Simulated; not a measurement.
# Nudged elastic band run: Si16F, charge -1

Input:

```yaml
crystal:
  lattice:
    - [0.0, 5.43, 5.43]
    - [5.43, 0.0, 5.43]
    - [5.43, 5.43, 0.0]
  atoms:
    - { symbol: Si, position: [0.00065171, -0.0010142, -0.0004085] }
    - { symbol: Si, position: [0.1246632, 0.12507148, 0.12537959] }
    - { symbol: Si, position: [0.00137404, -0.00118892, 0.50135828] }
    - { symbol: Si, position: [0.12646414, 0.12145908, 0.62655012] }
    - { symbol: Si, position: [0.00090734, 0.50099128, -0.00046854] }
    - { symbol: Si, position: [0.1264361, 0.62587306, 0.12219626] }
    - { symbol: Si, position: [0.00036443, 0.49978954, 0.50045082] }
    - { symbol: Si, position: [0.12648587, 0.62592573, 0.62657187] }
    - { symbol: Si, position: [0.4992928, 0.00044811, -0.00089421] }
    - { symbol: Si, position: [0.62447502, 0.12421013, 0.12451473] }
    - { symbol: Si, position: [0.49949481, -0.00103047, 0.50069993] }
    - { symbol: Si, position: [0.62542511, 0.12515731, 0.6244459] }
    - { symbol: Si, position: [0.49961247, 0.5003307, -0.00030724] }
    - { symbol: Si, position: [0.62480563, 0.62599564, 0.12484565] }
    - { symbol: Si, position: [0.49943479, 0.50105564, 0.50095561] }
    - { symbol: Si, position: [0.62210011, 0.62587642, 0.62652532] }
    - { symbol: F, position: [0.75139863, 0.24916268, 0.25174391] }
total_charge: -1
basis:
  ecutwfc: 420.0
kpoints:
  mp_grid: { grid: [2, 2, 2] }
hamiltonian:
  xc: pbesol
  pseudopotentials: { kind: paw, paw: { folder: soft_1 } }
scf:
  occupations: { method: gaussian, width: 0.05 }
  lower_state_search: "off"
neb:
  images: 5
  f_tol: 0.05
  initial_path: idpp
  max_iterations: 29
  spring: 1.0
  final_atoms:
    - { symbol: Si, position: [-0.00098151, -0.00180646, -0.0012747] }
    - { symbol: Si, position: [0.12515583, 0.12432106, 0.12485404] }
    - { symbol: Si, position: [-0.00093842, -0.00176523, 0.50314962] }
    - { symbol: Si, position: [0.1237392, 0.12387913, 0.62582196] }
    - { symbol: Si, position: [-0.00091849, 0.50255594, -0.00121361] }
    - { symbol: Si, position: [0.12413674, 0.62522421, 0.12417769] }
    - { symbol: Si, position: [-0.00089015, 0.5000042, 0.50025196] }
    - { symbol: Si, position: [0.1246789, 0.62509419, 0.62559099] }
    - { symbol: Si, position: [0.50348646, -0.00177857, -0.00124647] }
    - { symbol: Si, position: [0.62614731, 0.12367057, 0.12357262] }
    - { symbol: Si, position: [0.49958816, 0.00113503, 0.49944764] }
    - { symbol: Si, position: [0.62601926, 0.12421225, 0.62574434] }
    - { symbol: Si, position: [0.50011798, 0.49972869, -0.00020652] }
    - { symbol: Si, position: [0.62591848, 0.62514628, 0.12451018] }
    - { symbol: Si, position: [0.50081881, 0.50043495, 0.50067973] }
    - { symbol: Si, position: [0.62464303, 0.62639123, 0.62523702] }
    - { symbol: F, position: [0.3756325, 0.37237209, 0.37448087] }
  order_check: true
```

Run as:

```bash
$ dft run input.yaml --threads 1 --pin off --max-ram 3072MiB --backend cpu --events-out ev --progress --plain --runs-dir out
```

Output, in part (warnings, iteration lines):

```
NEB end point (image 0): max|allowed force component| = 2.334e-2 eV/Å (the criterion of neb.relax_end_points is 1.000e-2)
NEB end point (image 6): max|allowed force component| = 2.302e-2 eV/Å (the criterion of neb.relax_end_points is 1.000e-2)
NEB iter   1: max|band force component| = 9.684e-1 eV/Å  barrier→ = 0.9149 eV  barrier← = 0.9148 eV  Δτ_max = 0.0604 Å  (77 SCF iters)
NEB iter   2: max|band force component| = 3.194e-1 eV/Å  barrier→ = 0.7495 eV  barrier← = 0.7495 eV  CI = image 3  Δτ_max = 0.0557 Å  (35 SCF iters)
NEB iter   3: max|band force component| = 1.904e-1 eV/Å  barrier→ = 0.7282 eV  barrier← = 0.7281 eV  CI = image 3  Δτ_max = 0.0631 Å  (35 SCF iters)
NEB iter   4: max|band force component| = 8.473e-2 eV/Å  barrier→ = 0.7168 eV  barrier← = 0.7167 eV  CI = image 3  Δτ_max = 0.0182 Å  (34 SCF iters)
NEB iter   5: max|band force component| = 2.969e-2 eV/Å  barrier→ = 0.7151 eV  barrier← = 0.7150 eV  CI = image 3  CI's point: of a kind that is not told: the force calls were inconclusive, a negative curvature could not be distinguished from the path's own, the only one lies far off the path, or fixed occupations may fill a level only in part  Δτ_max = 0.0000 Å  (243 SCF iters)
```

The forces met the threshold. By the program's own check the climbing image is of a kind that is not told: the force calls were inconclusive, a negative curvature could not be distinguished from the path's own, the only one lies far off the path, or fixed occupations may fill a level only in part (lowest curvatures found: -3.26 and 0.79 eV/Å²). Limits of this set-up: PAW files made for another functional, charged cell in a uniform background, uncorrected.

Final band:

```tsv
image	path coordinate (Å)	energy (eV)
0	0.00	0.00
1	0.39	0.14
2	0.78	0.50
3	1.17	0.72
4	1.56	0.50
5	1.95	0.15
6	2.33	0.00
```

Run time: 6.3 min on 1 thread of Arm Neoverse V2, with other jobs on the host, peak memory 0.86 GiB.
